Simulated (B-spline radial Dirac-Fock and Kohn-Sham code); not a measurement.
## What relativity does to the binding energies of Rf⁶⁶⁺

System: the Rf⁶⁶⁺ ion, [Kr] 4d2 (predicted ground configuration).

Both columns are ΔSCF binding energies of the configuration average from a radial B-spline solver: non-relativistic Hartree-Fock with a point nucleus, and Dirac-Fock with a finite nucleus and the Coulomb interaction alone, averaged over the two j levels with weights 2j+1.

```tsv
shell	Hartree-Fock (eV)	Dirac-Fock (eV)	shift (eV)	shift (%)
1s	134360.0	162116.8	+27756.87	+20.66
2s	27373.3	35296.7	+7923.44	+28.95
2p	26690.0	29504.0	+2813.97	+10.54
3s	10020.9	12214.5	+2193.53	+21.89
3p	9694.0	10584.4	+890.35	+9.18
3d	9100.2	9131.1	+30.87	+0.34
4s	4982.6	5774.0	+791.37	+15.88
4p	4818.0	5159.2	+341.21	+7.08
4d	4561.1	4607.3	+46.11	+1.01
```

Relativity binds 1s, 2s, 2p, 3s, 3p, 3d, 4s, 4p, 4d more strongly, among those listed most of all 2s in relative terms.

Values without a named source are computed, but for edge energies of neutral atoms, which are taken from tables.
